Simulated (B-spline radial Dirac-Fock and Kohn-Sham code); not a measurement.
**The Pu atom: differential elastic cross section for electrons at 96.6 eV**

The computed values come from a radial finite-basis atomic code: relativistic (Dirac) partial waves in the static field of the Dirac-Fock atom with Furness-McCarthy exchange, without polarisation or absorption potentials. Below a few hundred eV the neglected polarisation potential matters, most of all at small angles.

Input of the calculation (task.json; shells as n, l, electrons):

```json
{"items": [{
  "Z": 94,
  "q": 0,
  "cfg": [[1, 0, 2], [2, 0, 2], [2, 1, 6], [3, 0, 2], [3, 1, 6], [3, 2, 10], [4, 0, 2], [4, 1, 6], [4, 2, 10], [4, 3, 14], [5, 0, 2], [5, 1, 6], [5, 2, 10], [5, 3, 6], [6, 0, 2], [6, 1, 6], [7, 0, 2]],
  "A": 244,
  "rrms": 5.8948,
  "do": "elastic",
  "energies": [[96.6, 0]],
  "theta": [0, 0.5, 1, 2, 4, 8, 12, 16, 24, 32, 45, 60, 75, 90, 105, 120, 135, 150, 165, 180]
}]}
```

Launch: `python xray2_run.py task.json out`

| θ (°) | dσ/dΩ (a₀²/sr) | Sherman function |
| --- | --- | --- |
| 0 | 184 | 0.000 |
| 0.5 | 184 | 0.000 |
| 1 | 182 | 0.000 |
| 2 | 178 | 0.001 |
| 4 | 160 | 0.002 |
| 8 | 107 | 0.004 |
| 12 | 57.2 | 0.006 |
| 16 | 25.8 | 0.006 |
| 24 | 3.02 | -0.064 |
| 32 | 0.617 | -0.303 |
| 45 | 2.26 | 0.081 |
| 60 | 0.652 | 0.398 |
| 75 | 0.460 | -0.163 |
| 90 | 1.19 | -0.235 |
| 105 | 0.678 | -0.235 |
| 120 | 1.38 | 0.058 |
| 135 | 1.06 | 0.133 |
| 150 | 0.186 | -0.173 |
| 165 | 4.48 | -0.032 |
| 180 | 8.44 | 0.000 |

**Question.** What integrated cross sections go with this distribution?

**Answer.** The total elastic cross section is 35.6 a₀², the first transport cross section 15.3 a₀² and the second, weighted with (3/2) sin²θ, 13.3 a₀². The mean deflection is ⟨1 − cos θ⟩ = 0.431, and 21 % of the collisions scatter beyond 90°.

On this grid of angles the cross section has minima near 32°, 75°, 105°, 150°, from interference among the few low partial waves with large phase shifts.

Phase shifts modulo π (rad) for κ = −1 to −5: -0.108, 0.418, 0.671, 0.217, 1.556.
